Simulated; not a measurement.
Bk32+, configuration [Kr] 4d10 4f14 5s2 5p3 (the NIST ground configuration). Method: scalar-relativistic Kohn-Sham, r2SCAN, spin-polarised, spherical densities, finite nucleus; open shells are filled with parallel spins first (spin-orbit coupling, left out, can overturn this in heavy ions); meta-GGA in the generalised Kohn-Sham scheme; Fermi nuclear charge, rms radius 5.82 fm (estimated from 0.836 A^(1/3) + 0.57 fm); computed with a radial shooting solver on a logarithmic mesh with Libxc functionals.

Radial electron density D(r) = 4 pi r^2 rho(r):

r (bohr),D(r) (e/bohr),spin D(r)
0.001475,46.32,-0.000117
0.00169,53.82,0.000110
0.001921,61.64,0.000478
0.0022,70.68,0.00112
0.002501,79.81,0.00208
0.002842,89.38,0.00356
0.003256,99.78,0.00597
0.003701,109.5,0.00939
0.00424,119.3,0.0148
0.004819,127.6,0.0223
0.005477,134.4,0.0330
0.006275,139.7,0.0493
0.007132,142.3,0.0709
0.008171,142.5,0.103
0.009287,140.2,0.143
0.01056,136.0,0.196
0.01209,130.7,0.267
0.01374,126.3,0.349
0.01575,124.1,0.450
0.0179,126.1,0.552
0.0205,133.5,0.656
0.0233,145.5,0.732
0.02649,160.9,0.765
0.03035,177.4,0.730
0.03449,189.0,0.616
0.03951,193.2,0.418
0.04491,187.9,0.201
0.05104,175.5,0.0307
0.05848,160.6,0.00791
0.06646,151.9,0.211
0.07614,154.2,0.653
0.08654,166.4,1.13
0.09915,181.5,1.42
0.1127,187.0,1.26
0.1281,177.1,0.697
0.1467,152.7,0.0658
0.1668,128.8,0.00793
0.1911,116.2,0.848
0.2172,120.0,2.08
0.2468,130.2,2.78
0.2828,132.7,2.17
0.3214,119.3,0.729
0.3682,92.09,-0.0934
0.4185,64.64,1.10
0.4756,43.08,3.96
0.5449,28.09,6.87
0.6193,18.64,7.62
0.7096,10.95,6.02
0.8064,5.536,3.57
0.9239,2.061,1.48
1.05,0.6051,0.465
1.193,0.1283,0.104
1.367,0.01654,0.0141
1.554,0.001577,0.00139

D(r) has 4 maxima, at r = 0.00766, 0.0392, 0.111, 0.272 bohr, and minima at 0.0159, 0.0697, 0.196 bohr, inside which lie 1.83, 10.80, 30.34 electrons.

Time and hardware: the calculation behind this took 0.29 s on one thread (processor not recorded).
